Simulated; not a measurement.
Born–Oppenheimer molecular dynamics of BF3H2 (6 atoms, charge 0, multiplicity 1). It starts at the highest image of a converged band, a first-order saddle point between two minima.

All numbers below come from an electronic-structure code, RKS PBE-D4/def2-SVP.

```yaml
ensemble: NVE (velocity Verlet)
time_step: 0.5 fs
steps_asked: 200
starting_velocities_drawn_for: 100 K
seed: 4092
```

Frames 0.5 fs apart, positions in Å, forces in eV/Å.

Velocities at 10 fs (Å/ps):

```
B 2.16 -5.83 -1.06
H -0.53 3.17 3.52
F -2.03 0.03 0.73
F 1.32 -0.13 0.61
F -0.28 2.23 -1.77
H -3.96 19.27 15.87
```

```xyz
6
Properties=species:S:1:pos:R:3:forces:R:3 time_fs=10 energy_less_start_eV=-0.020 T=138
B 0.010 -0.186 0.085 0.33 -1.65 -1.05
H -0.047 0.197 1.427 0.11 0.18 0.15
F 1.147 0.129 -0.564 -0.20 0.16 0.77
F -1.138 0.067 -0.540 -0.29 0.29 0.32
F 0.048 -1.718 0.542 0.03 0.72 -0.20
H -0.007 -0.772 1.426 0.02 0.29 0.00
6
Properties=species:S:1:pos:R:3:forces:R:3 time_fs=10.5 energy_less_start_eV=-0.031 T=161
B 0.011 -0.190 0.084 0.27 -1.78 -1.05
H -0.047 0.198 1.429 0.11 0.20 0.19
F 1.146 0.129 -0.563 -0.14 0.18 0.77
F -1.137 0.067 -0.540 -0.28 0.30 0.34
F 0.048 -1.717 0.541 0.03 0.75 -0.23
H -0.009 -0.762 1.434 0.02 0.34 -0.02
6
Properties=species:S:1:pos:R:3:forces:R:3 time_fs=11 energy_less_start_eV=-0.045 T=188
B 0.012 -0.193 0.083 0.20 -1.90 -1.05
H -0.047 0.201 1.431 0.10 0.21 0.22
F 1.145 0.129 -0.563 -0.09 0.20 0.75
F -1.137 0.067 -0.539 -0.27 0.31 0.37
F 0.048 -1.716 0.540 0.03 0.79 -0.27
H -0.011 -0.751 1.442 0.02 0.39 -0.03
6
Properties=species:S:1:pos:R:3:forces:R:3 time_fs=11.5 energy_less_start_eV=-0.062 T=221
B 0.013 -0.197 0.082 0.12 -2.03 -1.04
H -0.047 0.203 1.435 0.10 0.22 0.25
F 1.144 0.129 -0.562 -0.03 0.22 0.74
F -1.136 0.067 -0.539 -0.25 0.32 0.39
F 0.048 -1.714 0.539 0.04 0.82 -0.32
H -0.013 -0.739 1.450 0.03 0.44 -0.02
6
Properties=species:S:1:pos:R:3:forces:R:3 time_fs=12 energy_less_start_eV=-0.082 T=260
B 0.015 -0.201 0.081 0.05 -2.15 -1.03
H -0.046 0.207 1.438 0.09 0.24 0.27
F 1.143 0.129 -0.561 0.03 0.24 0.72
F -1.136 0.067 -0.538 -0.24 0.32 0.42
F 0.048 -1.713 0.538 0.04 0.86 -0.37
H -0.014 -0.726 1.458 0.03 0.49 -0.01
6
Properties=species:S:1:pos:R:3:forces:R:3 time_fs=12.5 energy_less_start_eV=-0.107 T=307
B 0.016 -0.206 0.079 -0.03 -2.27 -1.03
H -0.045 0.211 1.442 0.08 0.25 0.29
F 1.142 0.130 -0.561 0.09 0.27 0.71
F -1.135 0.067 -0.538 -0.22 0.33 0.44
F 0.047 -1.711 0.537 0.05 0.89 -0.43
H -0.016 -0.712 1.466 0.03 0.53 0.01
6
Properties=species:S:1:pos:R:3:forces:R:3 time_fs=13 energy_less_start_eV=-0.135 T=362
B 0.017 -0.212 0.077 -0.11 -2.40 -1.02
H -0.044 0.215 1.447 0.07 0.27 0.31
F 1.141 0.130 -0.560 0.15 0.29 0.69
F -1.135 0.067 -0.537 -0.20 0.33 0.47
F 0.047 -1.710 0.536 0.05 0.93 -0.49
H -0.018 -0.697 1.473 0.03 0.58 0.04
6
Properties=species:S:1:pos:R:3:forces:R:3 time_fs=13.5 energy_less_start_eV=-0.168 T=426
B 0.018 -0.217 0.075 -0.19 -2.52 -1.02
H -0.043 0.220 1.453 0.07 0.30 0.32
F 1.140 0.130 -0.559 0.20 0.31 0.68
F -1.134 0.068 -0.537 -0.18 0.34 0.50
F 0.047 -1.708 0.535 0.06 0.97 -0.56
H -0.019 -0.680 1.481 0.04 0.61 0.08
6
Properties=species:S:1:pos:R:3:forces:R:3 time_fs=14 energy_less_start_eV=-0.206 T=499
B 0.020 -0.224 0.073 -0.26 -2.64 -1.02
H -0.042 0.226 1.459 0.06 0.34 0.33
F 1.139 0.130 -0.558 0.25 0.33 0.67
F -1.134 0.068 -0.536 -0.15 0.34 0.53
F 0.047 -1.706 0.534 0.06 1.01 -0.63
H -0.021 -0.662 1.489 0.04 0.63 0.12
6
Properties=species:S:1:pos:R:3:forces:R:3 time_fs=14.5 energy_less_start_eV=-0.250 T=584
B 0.021 -0.231 0.070 -0.33 -2.75 -1.03
H -0.040 0.233 1.466 0.05 0.39 0.33
F 1.138 0.130 -0.557 0.30 0.35 0.66
F -1.133 0.068 -0.535 -0.13 0.34 0.56
F 0.047 -1.704 0.533 0.07 1.05 -0.70
H -0.022 -0.643 1.498 0.04 0.63 0.18
6
Properties=species:S:1:pos:R:3:forces:R:3 time_fs=15 energy_less_start_eV=-0.299 T=679
B 0.022 -0.239 0.068 -0.40 -2.86 -1.04
H -0.039 0.240 1.474 0.04 0.46 0.33
F 1.137 0.131 -0.555 0.34 0.36 0.65
F -1.133 0.068 -0.534 -0.10 0.34 0.59
F 0.047 -1.702 0.531 0.08 1.09 -0.76
H -0.024 -0.622 1.506 0.04 0.61 0.24
6
Properties=species:S:1:pos:R:3:forces:R:3 time_fs=15.5 energy_less_start_eV=-0.354 T=785
B 0.023 -0.247 0.065 -0.45 -2.95 -1.07
H -0.037 0.249 1.483 0.03 0.55 0.33
F 1.136 0.131 -0.554 0.38 0.37 0.65
F -1.133 0.069 -0.534 -0.07 0.33 0.62
F 0.047 -1.699 0.530 0.08 1.13 -0.82
H -0.025 -0.599 1.516 0.04 0.56 0.30
```

Of the whole run (100 fs, mean temperature of the second half 2509 K): The conserved energy stayed within 0.2 meV per atom of its start (net change -0.021 meV per atom), so the integration is sound. The kinetic energy rose, since the run started high on the potential surface and went downhill. It ends in pieces (BF3 + H2), so much of that is their flight and rotation, not heat. A run of 0.1 ps of so small a system gives no equilibrium averages. The orbitals stay closed-shell, which can raise the energy where a bond breaks towards radicals; this wasn't checked here.

The run took 3 min on 1 thread of Arm Neoverse V2, on a shared host, peak memory 0.1 GiB.
